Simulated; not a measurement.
Reaction (substitution at a C–Si bond): `OCC[SiH3]` + `O[SiH3]` → `OCCO[SiH3]` + SiH₄

Computed with an electronic-structure code on PBE0-D4/def2-TZVP structures; ΔE is electronic, products minus reactants. CCSD(T)/CBS adds triple-zeta CCSD(T) − MP2 to the extrapolated MP2 energy (def2 sets, frozen cores). This one scheme is used for every species. DFT in def2-TZVPP. One conformer a species, not always the lowest.

`OCC[SiH3]`:

```xyz
12

O     0.733   -0.372   -2.186
C     0.686   -0.461   -0.774
C    -0.468    0.380   -0.282
Si   -0.673    0.382    1.583
H     1.465   -0.907   -2.502
H     1.627   -0.102   -0.333
H     0.552   -1.505   -0.456
H    -1.398    0.022   -0.736
H    -0.332    1.414   -0.619
H     0.546    0.919    2.248
H    -1.834    1.229    1.966
H    -0.905   -0.999    2.090
```

`O[SiH3]`:

Z-matrix (Å, degrees):
```
Si
O 1 1.648
H 1 1.489 2 111.7
H 1 1.489 2 111.7 3 120.9
H 1 1.481 2 105.9 3 -119.6
H 2 0.957 1 117.9 3 -60.5
```

`OCCO[SiH3]`:

```xyz
13

O     2.340    0.483    0.105
C     1.617   -0.683    0.410
C     0.245   -0.668   -0.217
O    -0.452    0.457    0.290
Si   -1.979    0.838   -0.191
H     1.779    1.227    0.349
H     1.513   -0.815    1.496
H     2.188   -1.529    0.019
H     0.337   -0.591   -1.308
H    -0.289   -1.596    0.026
H    -2.348    2.073    0.539
H    -2.923   -0.264    0.142
H    -2.027    1.067   -1.661
```

SiH₄:

Cartesian coordinates in Å:
```
Si 0.000 0.000 0.000
H 1.331 -0.113 0.647
H -0.500 -1.355 -0.342
H 0.119 0.810 -1.238
H -0.950 0.658 0.933
```

```csv
level,ΔE (kJ/mol)
r2SCAN-D4,64.8
MP2/CBS(def2),75.9
```

**Question.** What does CCSD(T)/CBS give? (Estimate.)

**Answer.** The program gave: +68.1 kJ/mol. The listed levels differ from it by -3.3, 7.8 kJ/mol.

Largest T1 diagnostic among the species: 0.011.

In def2-TZVPP, CCSD(T) changes the Hartree–Fock value by +10.3 kJ/mol (the triples alone add +0.3 kJ/mol) and MP2 changes it by +18.0 kJ/mol.

CCSD(T)/CBS has its own doubt, a few kJ/mol and more with outer-core shells, so smaller differences from it don't rank the levels.

Wall-clock times of runs on species here (5 to 13 atoms): PBE0-D4/def2-TZVPP single point (4 runs), 0.45 to 3.4 s each; r2SCAN-D4/def2-TZVPP single point (4 runs), 1.2 to 6 s each; PBE0-D4/def2-TZVP relaxation (4 runs), 2 to 28 s each; PBE0-D4/def2-TZVP vibrational analysis (3 runs), 9 to 92 s each; CCSD(T)/def2-TZVPP single point (4 runs), 1 s to 4.6 min each. They ran on 2 to 4 threads of Arm Neoverse V1 or Arm Neoverse V2 (where recorded). Some hosts were shared, and the program was a development build.
